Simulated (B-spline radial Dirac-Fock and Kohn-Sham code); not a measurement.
# Ionisation of each subshell: U⁹⁺

System: the U⁹⁺ ion in the configuration [Xe] 4f14 5d10 6s2 6p3; nuclear rms radius 5.8571 fm (A = 238).

Input file task.json (cfg lists n, l and occupation; rrms is the nuclear radius in fm):

```json
{"items": [{
  "Z": 92,
  "q": 9,
  "cfg": [[1, 0, 2], [2, 0, 2], [2, 1, 6], [3, 0, 2], [3, 1, 6], [3, 2, 10], [4, 0, 2], [4, 1, 6], [4, 2, 10], [4, 3, 14], [5, 0, 2], [5, 1, 6], [5, 2, 10], [6, 0, 2], [6, 1, 3]],
  "A": 238,
  "rrms": 5.8571,
  "do": ["binding"]
}]}
```

Launch: `python xray_run.py task.json out`

Method: relaxed Dirac-Fock hole states (ΔSCF) with Breit and QED corrections and a finite nucleus. Computed with a radial atomic solver. The model has no electron correlation. Energies are counted from the vacuum level. Not every subshell is listed.

All terms are in eV, carry their sign (relaxation lowers the binding energy) and add up to the binding energy; ⟨r⟩ is the mean radius of the orbital in the initial state.

```
  subshell  −ε (Koopmans)  relaxation    Gaunt  retardation      QED  binding energy  ⟨r⟩ (bohr)
    K (1s)       116567.7      -99.99  -531.11        51.31  -256.09        115731.8       0.014
   L1 (2s)        22064.2      -58.00   -64.45         4.99   -42.33         21904.4       0.057
L2 (2p1/2)        21254.1      -63.92  -108.86        10.43    -3.28         21088.5       0.046
L3 (2p3/2)        17422.8      -57.76   -69.02        16.43    -5.48         17307.0       0.056
   M1 (3s)         5750.6      -30.82   -12.67         0.97    -9.94          5698.1       0.147
M2 (3p1/2)         5383.0      -32.50   -21.49         1.68    -1.05          5329.6       0.138
M3 (3p3/2)         4491.1      -29.10   -13.13         3.31    -1.45          4450.7       0.157
M4 (3d3/2)         3911.3      -32.80    -9.55         0.92     0.71          3870.6       0.135
M5 (3d5/2)         3731.8      -31.70    -6.67         1.01     0.27          3694.7       0.141
   N1 (4s)         1605.9      -12.12    -2.86         0.22    -2.62          1588.5       0.320
N2 (4p1/2)         1439.0      -12.41    -4.97         0.37    -0.20          1421.8       0.318
N3 (4p3/2)         1203.4      -10.60    -2.72         0.78    -0.32          1190.6       0.353
N4 (4d3/2)          936.6      -10.86    -1.51         0.12     0.22           924.5       0.350
N5 (4d5/2)          892.9      -10.36    -0.83         0.15     0.12           882.0       0.361
N6 (4f5/2)          541.1      -11.15     0.14        -0.10     0.20           530.2       0.351
N7 (4f7/2)          529.8      -10.89     0.45        -0.09     0.16           519.5       0.356
   O1 (5s)          468.0       -3.18    -0.60         0.04    -0.63           463.6       0.669
O3 (5p3/2)          343.9       -2.47    -0.51         0.17    -0.05           341.0       0.768
O4 (5d3/2)          240.0       -2.09    -0.16         0.01     0.07           237.8       0.848
O5 (5d5/2)          231.3       -1.94    -0.03         0.01     0.05           229.4       0.873
   P1 (6s)          166.1       -0.44    -0.14         0.01    -0.16           165.4       1.363
 P2,3 (6p)          134.8       -0.31    -0.16         0.03    -0.01           134.4       1.590
```

For the deepest level, K (1s), the Breit terms make up -0.415 % of the binding energy, QED -0.221 % and orbital relaxation -0.086 %.

Spin-orbit splittings: 2p 3781.5 eV, 3p 878.9 eV, 3d 175.9 eV, 4p 231.3 eV, 4d 42.56 eV, 4f 10.69 eV, 5d 8.45 eV.

Going to the tabulated ground configuration of the next ion removes an electron from P2,3 (6p), computed at 134.4 eV. NIST lists 128.9 ± 2.2 eV as the ionisation energy of this species (theoretical), -5.50 eV from the computed value. Where a p, d or f shell is open in either ion the computed value averages over both j values and all terms, while the table refers to the lowest levels; that difference holds spin-orbit splitting (largest in heavy or highly charged ions), term energies where several electrons share open shells, and correlation, and it can reach 10 % or more.
